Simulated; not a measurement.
Reactions of CH₇FSi₂ (`C[SiH](F)[SiH3]`).

Calculated with an electronic-structure code (gas phase, PBE0-D4/def2-TZVP geometries, no zero-point term in ΔE). CBS: MP2 limit from def2 TZ/QZ plus the TZ coupled-cluster correction, frozen cores. This one scheme is used for every species. DFT in def2-TZVPP. Elements past krypton have def2 core potentials. For As, Cd, Se outer-core shells are correlated without core-valence functions, which leaves a few kJ/mol of doubt a bond. Scalar relativity is left out up to krypton. One conformer a species, not always the lowest.

| reaction | r2SCAN-D4 (kcal/mol) | CCSD/CBS(def2) (kcal/mol) |
| --- | --- | --- |
| `C[SiH](F)[SiH3]` + arsine → `C[SiH]([SiH3])[AsH2]` + H–F | 22.9 | 22.6 |
| `C[SiH](F)[SiH3]` + CH₃OH → `CO[SiH](C)[SiH3]` + H–F | 10.8 | 9.9 |
| `C[SiH](F)[SiH3]` → `C[Si]F` + SiH₄ | 49.1 | 44.1 |
| `C[SiH](F)[SiH3]` + `[NH2][AlH2]` → `C[SiH]([SiH3])[NH][AlH2]` + H–F | 19.5 | 18.5 |
| `C[SiH](F)[SiH3]` + `C[N](C)[Cd][SH]` → `C[S][Cd][N](C)C` + `F[SiH2][SiH3]` | 18.8 | 18.7 |
| `C[SiH](F)[SiH3]` + H₂Se → `C[SiH]([SiH3])[SeH]` + H–F | 15.7 | 14.9 |
| `C[SiH](F)[SiH3]` + H₂O → `C[SiH](O)F` + SiH₄ | -29.2 | -29.8 |
| `C[SiH](F)[SiH3]` → `F[SiH3]` + `C[SiH]` | 62.3 | 55.5 |
| `C[SiH](F)[SiH3]` + H₂ → `F[SiH2][SiH3]` + CH₄ | -3.6 | -5.2 |
| `C[SiH](F)[SiH3]` + `C[NH][Al]([OH])[OH]` → `C[SiH](F)[SiH2]O` + `C[NH][AlH][OH]` | 13.9 | 13.9 |

Task: Give the CCSD(T)/CBS values in the same order. (Best estimate.)

Result: Computed: 21.3, 9.3, 44.6, 17.5, 18.4, 13.8, -29.2, 56.5, -4.2, 13.9 kcal/mol.

Largest T1 diagnostic: 0.014, for `C[N](C)[Cd][SH]`.

Wall-clock times of runs on species here (2 to 15 atoms): PBE0-D4/def2-TZVPP single point (24 runs), 0.05 to 9.1 s each on 2 to 4 threads, plus one NVIDIA H100 GPU for 4 of the runs; PBE0-D4/def2-TZVP vibrational analysis (18 runs), 0.15 s to 11 min each on 2 to 4 threads, plus one NVIDIA H100 GPU for one of the runs. They ran on various AMD EPYC, Arm Neoverse and Intel Xeon processors (where recorded). Some hosts and some GPUs were shared, and the program was a development build.
